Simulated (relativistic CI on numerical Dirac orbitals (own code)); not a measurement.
Slater and spin-orbit integrals, Es97+

Method of calculation: Dirac-Coulomb-Breit CI, KLI orbitals optimised for each configuration, model QED (radiative potential, 1s self-energy scaled to tabulated hydrogen-like ionisation energies), unscaled Slater integrals (own radial code, finite nucleus).

Slater integrals F^k, G^k are unscaled and averaged over j, outside the closed core (none); ζ comes from projecting the Hamiltonian with its Breit term on Σ l·s of the shell.

- 1s 2s: G^0(1s,2s) = 893600 cm⁻¹; <r>(1s) = 0.01209, <r^2>(1s) = 0.0002074, <r>(2s) = 0.04804, <r^2>(2s) = 0.002799 (bohr units).
- 1s 2p: G^1(1s,2p) = 992790, ζ(2p) = 3.3826e+07 cm⁻¹; <r>(1s) = 0.01209, <r^2>(1s) = 0.0002074, <r>(2p) = 0.0448, <r^2>(2p) = 0.002492 (bohr units).
- 1s 3s: G^0(1s,3s) = 226890 cm⁻¹; <r>(1s) = 0.01208, <r^2>(1s) = 0.0002071, <r>(3s) = 0.115, <r^2>(3s) = 0.01528 (bohr units).

Averages of the first 10 configurations, taken without configuration mixing, which lowers the lowest level and can move excited configurations by several eV; other configurations of the list can lie among them:

```
Configuration  Parity  States  Average energy above the lowest level (eV)
          1s2    even       1                                           2
        1s 2s    even       4                                      114157
        1s 2p     odd      12                                      118454
        1s 3s    even       4                                      137249
        1s 3p     odd      12                                      138525
        1s 3d    even      20                                      139426
        1s 4s    even       4                                      145030
        1s 4p     odd      12                                      145559
        1s 4d    even      20                                      145937
        1s 4f     odd      28                                      146066
```

Cost: a run of the calculation behind this took 2.2 s on one thread (processor not recorded).
